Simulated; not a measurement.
`B[SiH](C)Cl` → BH₃ + `C[Si]Cl` at 400 K and 1 bar (silylene formation by 1,1-elimination).

Computed with an electronic-structure code on PBE0-D4/def2-TZVP structures; ΔE is electronic, products minus reactants. CBS: MP2 limit from def2 TZ/QZ plus the TZ coupled-cluster correction, frozen cores. This one scheme is used for every species.

```csv
species,CCSD(T)/CBS energy (Eh),H − E (kJ/mol),S (J/(mol·K))
`B[SiH](C)Cl`,-815.33808,209.0,376.1
BH₃,-26.55200,82.6,199.4
`C[Si]Cl`,-788.72093,118.9,318.8
```

H − E and S are ideal-gas, rigid-rotor, harmonic terms from PBE0-D4/def2-TZVP, for one conformer and one mirror image of each species. 1 Eh = 2625.50 kJ/mol, R = 8.31446 J/(mol·K).

Question: By hand: ΔE, ΔH, ΔS and ΔG.

Answer: ΔE = (-26.55200) + (-788.72093) − (-815.33808) = 0.06515 Eh = 171.1 kJ/mol. Δ(H − E) = 82.6 + 118.9 − 209.0 = -7.5, so ΔH = 163.6 kJ/mol. ΔS = 199.4 + 318.8 − 376.1 = 142.1 J/(mol·K). ΔG = 163.6 − 400 × (142.1)/1000 = 106.8 kJ/mol.

Question: By hand: the equilibrium constant, and the temperature at which ΔG would vanish if ΔH and ΔS stayed fixed.

Answer: log₁₀ K = −ΔG/(RT ln 10) = -13.9. ΔG = 0 at ΔH/ΔS = 1151 K.

The number of gas molecules changes by +1, which sets the sign of ΔS. A doubt of 5 kJ/mol in ΔE shifts log₁₀ K by 0.7 here. Other conformers and mirror images would add mixing entropy, several J/(mol·K) or more a flexible species. These are equilibria of isolated gas molecules and say nothing of rates. Largest T1 diagnostic: 0.012 (customary marks: 0.02 for closed shells, 0.045 for open ones).

Wall-clock times of runs on species here (4 to 10 atoms): PBE0-D4/def2-TZVP relaxation (3 runs), 2 to 86 s each; PBE0-D4/def2-TZVP vibrational analysis (3 runs), 3.5 s to 2.7 min each. They ran on 2 threads of Arm Neoverse V2 (where recorded). Some hosts were shared, and the program was a development build.
